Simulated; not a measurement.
`ClB(Cl)B(Cl)Cl` + `CO[SiH3]` → `[SiH3]OB(Cl)Cl` + `CB(Cl)Cl`  (redistribution)

Gas-phase electronic energies from the program, PBE0-D4/def2-TZVP geometries. CCSD(T)/CBS adds triple-zeta CCSD(T) − MP2 to the extrapolated MP2 energy (def2 sets, frozen cores). DFT in def2-TZVPP. HSE06 is defined as in plane-wave codes. One conformer a species, not always the lowest.

| level | ΔE (kJ/mol) | difference from CCSD(T)/CBS |
| --- | --- | --- |
| LDA (SPW92) | -254.1 | 0.7 |
| BLYP-D4 | -240.6 | 14.2 |
| CAM-B3LYP-D4 | -255.8 | -1.0 |
| ωB97X-V | -251.8 | 3.0 |
| ωB97M-V | -260.0 | -5.2 |
| r2SCAN | -257.3 | -2.5 |
| PBE0 | -250.1 | 4.7 |
| r2SCANh | -259.3 | -4.5 |
| r2SCAN0 | -261.9 | -7.1 |
| HSE06 | -249.9 | 4.9 |
| LC-ωPBE | -256.6 | -1.8 |
| CCSD(T)/def2-SVP | -258.6 | -3.8 |
| SCS-MP2/def2-TZVPP | -255.5 | -0.7 |
| CCSD/def2-TZVPP | -254.9 | -0.1 |
| MP2/def2-QZVPP | -263.1 | -8.3 |
| CCSD/CBS(def2) | -256.9 | -2.1 |
| CCSD(T)/CBS | -254.8 | 0 |

Largest T1 diagnostic among the species: 0.013.

From PBE to PBE0 (25 % exact exchange), in def2-TZVPP and without D4, ΔE moves by −9.2 kJ/mol. At CCSD(T), def2-SVP lies −3.8 kJ/mol from the extrapolated value and def2-TZVPP +2.0 kJ/mol.

CCSD(T)/CBS has its own doubt, a few kJ/mol and more with outer-core shells, so smaller differences from it don't rank the levels.

Wall times of runs on species here (6 to 9 atoms): BLYP-D4/def2-TZVPP single point (4 runs), 1.1 to 2.4 s each; PBE0-D4/def2-TZVP vibrational analysis (4 runs), 52 s to 1.7 min each. They ran on 2 to 4 threads of Arm Neoverse V1 or Arm Neoverse V2 (where recorded). Some hosts were shared with other jobs. The program was a development build.
